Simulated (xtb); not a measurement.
Someone meant to run xtb with GFN2-xTB with ALPB(water) on BrGe (SMILES [Ge][Br]), doublet, at a GFN2-xTB geometry.

Here is a job for xtb.
```
$ xtb mol.xyz --gfn 2 --chrg 1 --uhf 1 --alpb water --json

# file mol.xyz
2

Ge    -0.00000000    -0.00000000    -1.22365226
Br     0.00000000     0.00000000     1.11876778
```

Output, abridged:

```
   ID    Z sym.   atoms
    1   32 Ge     1
    2   35 Br     2

           -------------------------------------------------
          |                Calculation Setup                |
           -------------------------------------------------

           -------------------------------------------------
          |                 G F N 2 - x T B                 |
           -------------------------------------------------

      * Solvation model:               ALPB
        Solvent                        water
        Parameter file                 internal GFN2-xTB/ALPB
        Dielectric constant                8.0200E+01
        Reference state                gsolv [1 M gas/solution]
        Free energy shift                  1.0808E-03 Eh       6.7819E-01 kcal/mol
        Temperature                        2.9815E+02 K
        Density                            1.0000E+00 kg/L
        Solvent mass                       1.8000E+01 g/mol
        Interaction kernel             P16
        Born radius scaling (c1)           1.4744E+00
        Born radii integrator          GBOBC
        Born offset                        0.0000E+00 a0       0.0000E+00 AA
        H-bond correction              true
        Ion screening                  false
        Surface tension                    1.0000E-05 Eh       1.5569E+01 dyn/cm
        Grid points                               230 per atom

          ...................................................
          :                      SETUP                      :
          :.................................................:
          :  # basis functions                  20          :
          :  # atomic orbitals                  18          :
          :  # shells                            6          :
          :  # electrons                        10          :
          :  max. iterations                   250          :
          :  Hamiltonian                  GFN2-xTB          :
          :  restarted?                      false          :
          :  GBSA solvation                   true          :
          :  PC potential                    false          :
          :  electronic temp.          300.0000000     K    :
          :  accuracy                    1.0000000          :
          :  -> integral cutoff          0.2500000E+02      :
          :  -> integral neglect         0.1000000E-07      :
          :  -> SCF convergence          0.1000000E-05 Eh   :
[...]
         :: total energy              -5.671249920593 Eh    ::
[...]
        11                         -0.1630371              -4.4365
        12                         -0.1630371              -4.4365
        13                         -0.0525626              -1.4303
        14                         -0.0525626              -1.4303
        15                         -0.0308518              -0.8395
        16                          0.0026742               0.0728
       ...                                ...                  ...
        18                          0.7978401              21.7103
      -------------------------------------------------------------
                  HL-Gap            0.1128351 Eh            3.0704 eV
             Fermi-level           -0.4863255 Eh          -13.2336 eV

     #   Z          covCN         q      C6AA      α(0)
     1  32 Ge       0.837     0.709   266.159    34.900
     2  35 Br       0.837     0.291   176.958    21.448

 Mol. C6AA /au·bohr⁶  :        863.096005
 Mol. C8AA /au·bohr⁸  :      67752.355564
 Mol. α(0) /au        :         56.347381

Wiberg/Mayer (AO) data.
largest (>0.10) Wiberg bond orders for each atom

 ---------------------------------------------------------------------------
     #   Z sym  total        # sym  WBO       # sym  WBO       # sym  WBO
 ---------------------------------------------------------------------------
     1  32 Ge   2.003 --     2 Br   2.003
     2  35 Br   2.003 --     1 Ge   2.003
 ---------------------------------------------------------------------------

Topologies differ in total number of bonds
Writing topology from bond orders to xtbtopo.mol

molecular dipole:
                 x           y           z       tot (Debye)
 q only:        0.000       0.000      -1.023
   full:        0.000       0.000      -3.392       8.621
molecular quadrupole (traceless):
                xx          xy          yy          xz          yz          zz
 q only:       -2.546       0.000      -2.546       0.000       0.000       5.091
  q+dip:       -3.425       0.000      -3.425       0.000       0.000       6.850
   full:       -0.818      -0.000      -0.818       0.000       0.000       1.637

           -------------------------------------------------
          | TOTAL ENERGY               -5.671249920593 Eh   |
          | GRADIENT NORM               0.047017828543 Eh/α |
          | HOMO-LUMO GAP               3.070398973289 eV   |
           -------------------------------------------------

normal termination of xtb
```

Task: What went wrong, and how is it mended?

Result: The charge was typed as 1. The run ends without an error, but with the wrong result: -5.67125 Eh against -6.03163 Eh for the correct input (226.1 kcal/mol). Signs: gap 3.07 eV in place of 0.00 eV; gradient norm 0.047 Eh/bohr in place of 0.006 Eh/bohr. Mend: --chrg 0.
```diff
-$ xtb mol.xyz --gfn 2 --chrg 1 --uhf 1 --alpb water --json
+$ xtb mol.xyz --gfn 2 --chrg 0 --uhf 1 --alpb water --json
```
